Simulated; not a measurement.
Effect of the nuclear size on the fermium ion Fm3+, [Rn] 5f11. All-electron calculation, Dirac Kohn-Sham, BLYP, spin-unpolarised, spherical densities, finite nucleus; open shells are shared between the two j in proportion to 2j + 1; Fermi nuclear charge, rms radius 5.89 fm. Program: a radial shooting solver on a logarithmic mesh with Libxc functionals. The rms radius is varied about that value; shifts are against it.

rms radius (fm),total energy shift (eV),density at nucleus (e/bohr^3),1s1/2 shift (meV),2s1/2 shift (meV),5p1/2 shift (meV),6s1/2 shift (meV),6p1/2 shift (meV),5f7/2 shift (meV),7s1/2 (empty) shift (meV)
4.8259,-268,1.397e+07,-101000,-18600,-32.5,-69.1,-5.12,5.32,-11.0
5.5733,-80.7,1.265e+07,-30400,-5600,-9.80,-20.8,-1.55,1.60,-3.32
5.8852,0,1.218e+07,0.000,0.000,0.000,0.000,0.000,0.000,0.000
6.3796,131,1.152e+07,49200,9060,15.9,33.6,2.51,-2.59,5.36
7.0858,323,1.07e+07,121000,22400,39.5,82.9,6.22,-6.40,13.2

Slopes of the eigenvalues against <r^2> in GHz/fm^2, as finite differences over the two radii next to the reference (eigenvalue slopes, not the field-shift constants of lines): 1s1/2 2000000, 2s1/2 368000, 5p1/2 645, 6s1/2 1360, 6p1/2 102, 5f7/2 -105, 7s1/2 (empty) 218.

Time and hardware: 5 timed runs behind this took 0.28 s of wall time each, on one thread of Arm Neoverse N1. The hosts were shared, so the times are rough.
